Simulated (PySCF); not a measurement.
(3E)-2-fluoropenta-1,3-diene (C₅H₇F), SMILES C=C(F)/C=C/C. Atoms are numbered in the order given.

```xyz
13

C     -0.8344    -2.2302     0.0000
C     -0.0731    -1.1242     0.0000
F      1.2691    -1.2539     0.0000
C     -0.5375     0.2501     0.0000
C      0.2807     1.3211     0.0000
C     -0.1727     2.7402     0.0000
H     -1.9212    -2.1400     0.0000
H     -0.3767    -3.2208     0.0000
H     -1.6259     0.3814     0.0000
H      1.3626     1.1394     0.0000
H      0.2156     3.2799    -0.8815
H     -1.2699     2.8235     0.0000
H      0.2156     3.2799     0.8815
```
Charge 0, spin multiplicity 1.

Geometry: r2SCAN-D4/def2-SVP. The values are those of a single conformer.

Vertical ionisation energy (IE) and electron affinity (EA) in eV. Rows of orbital energies are one-electron estimates. Where ΔSCF, EOM or ADC give a negative EA the extra electron is unbound and the value depends on the basis.

```csv
level,IE,EA
"−ε(HOMO), −ε(LUMO), r2SCAN/def2-TZVP (PySCF)",5.77,1.66
"−ε(HOMO), −ε(LUMO), PBE/def2-TZVP (PySCF)",5.61,1.80
```
